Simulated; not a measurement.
Results of a calculation; reference values are marked as such.
A nucleus of charge 96.2 with 96 electrons, configuration [Rn] 5f7 6d1 7s2. Code: a radial shooting solver on a logarithmic mesh with Libxc functionals. Model: Dirac Kohn-Sham, PBE, spin-unpolarised, spherical densities, point nucleus; open shells are shared between the two j in proportion to 2j + 1.

Normalised radial functions P(r) = r R(r) (large component), r in bohr:

```
   r/bohr * 6p1/2, o 6p3/2 (the largest magnitude, 0.934, reaches the edge; | marks zero, & curves that meet)
 0.001858                             o*
 0.002559                             o*
 0.003524                             o*
 0.004853                             |o*
 0.006683                             |o *
 0.009203                             | o*
  0.01257                             |  o*
  0.01731                             |   o*
  0.02384                             |    &
  0.03284                             |   *o
  0.04522                             |* o
  0.06227                         *  o|
  0.08508                      * o    |
   0.1172                       o*    |
   0.1613                            o|   *
   0.2222                             |       o *
    0.306                             |   *  o
   0.4214                  *     o    |
   0.5803               o*            |
   0.7928                         o   |    *
    1.092                             |               o       *
    1.503                             |                         o*
     2.07                             |               *   o
    2.851                             |     *   o
    3.927                             |* o
    5.364                             &
    7.387                             &
    10.17                             &
```

6p1/2: eigenvalue -37.239 eV, 4 radial nodes at r = 0.0484, 0.144, 0.333, 0.745 bohr, <r> = 1.49 bohr, 90 % of the charge inside 2.15 bohr. 6p3/2: eigenvalue -25.075 eV, 4 radial nodes at r = 0.0589, 0.165, 0.375, 0.841 bohr, <r> = 1.74 bohr, 90 % of the charge inside 2.53 bohr.

Cost: the calculation behind this took 0.26 s on one thread (processor not recorded).
